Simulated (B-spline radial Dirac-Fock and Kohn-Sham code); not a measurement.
**Fr 7s: cross section and angular parameters**

System: neutral francium, 1s2 2s2 2p6 3s2 3p6 3d10 4s2 4p6 4d10 4f14 5s2 5p6 5d10 6s2 6p6 7s1; threshold 3.72 eV (orbital energy of the model). Method: Dirac-Hartree-Slater photoionisation with a Latter tail; cross sections with all multipoles, angular parameters from the dipole term and its interference with E2. Computed with a radial atomic solver.

Input file task.json (cfg lists n, l and occupation; rrms is the nuclear radius in fm):

```json
{"items": [{
  "Z": 87,
  "q": 0,
  "cfg": [[1, 0, 2], [2, 0, 2], [2, 1, 6], [3, 0, 2], [3, 1, 6], [3, 2, 10], [4, 0, 2], [4, 1, 6], [4, 2, 10], [4, 3, 14], [5, 0, 2], [5, 1, 6], [5, 2, 10], [6, 0, 2], [6, 1, 6], [7, 0, 1]],
  "A": 223,
  "rrms": 5.6951,
  "do": "xps",
  "hv": [68.3, 85.1, 101.0, 102.0, 184.0, 199.0, 214.0, 296.0, 300, 400, 505.0, 600, 1000, 1486.9, 1520.0, 1570.0, 1620.0, 2540.0, 2850.0, 4000, 4390.0, 6240.0, 7130.0, 8047.8, 9251.7, 9860.0, 10100.0, 11400.0, 11500.0, 13700.0],
  "edges": {"K": 101137.0, "L1": 18639.0, "L2": 17907.0, "L3": 15031.0, "M1": 4652.0, "M2": 4327.0, "M3": 3663.0, "M4": 3136.0, "M5": 3000.0, "N1": 1153.0, "N2": 980.0, "N3": 810.0, "N4": 603.0, "N5": 577.0, "N6": 268.0, "N7": 268.0, "O1": 234.0, "O2": 182.0, "O3": 140.0}
}]}
```

Run with: `python xray2_run.py task.json out`

```
hν (eV)   σ (kb)      β       γ
   68.3     3.14  0.244  -0.089
   85.1     2.52  0.586  -0.037
    101     2.08  0.783   0.007
    102     2.06  0.793   0.010
    184     1.03  1.238   0.170
    199    0.936  1.280   0.193
    214    0.855  1.317   0.214
    296    0.564  1.452   0.305
    300    0.554  1.456   0.309
    400    0.379  1.548   0.384
    505    0.276  1.608   0.439
    600    0.216  1.646   0.474
   1000    0.102  1.732   0.535
 1486.9        ?      ?       ?
   1520   0.0528  1.780   0.520
   1570   0.0502  1.783   0.516
   1620   0.0477  1.786   0.512
   2540   0.0230  1.823   0.406
   2850   0.0190  1.832   0.367
   4000   0.0107  1.852   0.223
   4390  0.00911  1.857   0.178
   6240  0.00489  1.873   0.005
   7130  0.00384  1.879  -0.056
 8047.8  0.00307  1.883  -0.105
 9251.7  0.00236  1.887  -0.150
   9860  0.00209  1.889  -0.166
  10100  0.00200  1.890  -0.171
  11400  0.00159  1.893  -0.187
  11500  0.00156  1.893  -0.187
  13700  0.00111  1.896  -0.181
```

Task: Give the values at Al Kα (taken as 1486.9 eV).

Result: σ = 0.0547 kb, β = 1.778, γ = 0.523. For an s subshell δ is negligible.
